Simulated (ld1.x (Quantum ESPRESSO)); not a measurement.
**PBEsol PAW dataset for krypton, scalar-relativistic all-electron reference.**

Input for ld1.x (Quantum ESPRESSO) 7.5:

```
&input
   title='Kr', zed=36., rel=1, dft='PBESOL', iswitch=3,
   config='[Kr] 4d-2',
   nld=3, rlderiv=1.75, eminld=-4.0, emaxld=5.0, deld=0.02
 /
 &inputp
   pseudotype=3, lpaw=.true., tm=.true., lloc=-1, rcloc=0.95,
   nlcc=.true., new_core_ps=.true.,
   which_augfun='PSQ', rmatch_augfun=1.00,
   file_pseudopw='Kr.UPF', file_wfcaegen='ae.wfc', file_wfcncgen='nc.wfc', file_beta='beta', file_chi='chi', file_wfcusgen='us.wfc'
 /
6
4S  1  0   2.00   0.00  1.00  1.20  0.0
4S  1  0   0.00   0.50  1.00  1.20  0.0
4P  2  1   6.00   0.00  1.20  1.60  0.0
4P  2  1   0.00   0.05  1.20  1.60  0.0
4D  3  2  -2.00   0.15  1.30  1.60  0.0
4D  3  2  -2.00   0.65  1.30  1.60  0.0
 &test
   configts(1)='4s2 4p6'
 /
```

Command:

```bash
ld1.x < Kr.in > Kr.out
```

Resulting log (shortened: banner, matrices, multipoles, cross overlaps and the repeated all-electron block are left out):

```
[... start of the log left out ...]
     s(4S/4S) =  1.000000  <r> =   1.5715  <r2> =    2.8333  r(max) =   1.3384
     s(4P/4P) =  1.000000  <r> =   1.9433  <r2> =    4.4486  r(max) =   1.5550
     s(3D/3D) =  1.000000  <r> =   0.5560  <r2> =    0.3812  r(max) =   0.4133

     ------------------------ End of All-electron run ------------------------

     --------------------- Generating PAW atomic setup --------------------

      Generating local potential from pseudized AE potential:
      Matching radius rcloc =   0.9500

      Local pseudo, rcloc= 0.943 Estimated cut-off energy=    27.66 Ry

      Computing core charge for nlcc:

       r > 0.99 : true rho core
      Core charge pseudized with two Bessel functions
      Integrated core pseudo-charge :  12.73
      Wfc-us  4S rcutus= 1.211  Estimated cut-off energy=    28.95 Ry
      Wfc-us  4S rcutus= 1.211  Estimated cut-off energy=    31.75 Ry
      Wfc-us  4P rcutus= 1.594  Estimated cut-off energy=    29.60 Ry
      Wfc-us  4P rcutus= 1.594  Estimated cut-off energy=    30.87 Ry
      Wfc-us  4D rcutus= 1.594  Estimated cut-off energy=    41.11 Ry
      Wfc-us  4D rcutus= 1.594  Estimated cut-off energy=    41.67 Ry

     Required augmentation: PSQ   radius:    1.000000

     Q pseudized with Bessel functions
     Expected ecutrho=     367.7233 due to l1=  2   l2=  2

 %%%%%%%%%%%%%%%%%%%%%%%%%%%%%%%%%%%%%%%%%%%%%%%%%%%%%%%%%%%%%%%%%%%%%%%%%%%%%%
     Error in routine new_paw_hamiltonian (1):
     negative rho
 %%%%%%%%%%%%%%%%%%%%%%%%%%%%%%%%%%%%%%%%%%%%%%%%%%%%%%%%%%%%%%%%%%%%%%%%%%%%%%

     stopping ...
```

The run stopped because the spherical valence density built from the smooth waves and the augmentation charge turned negative at some radius.

The run took about 0.18 s on one core of a shared server CPU.
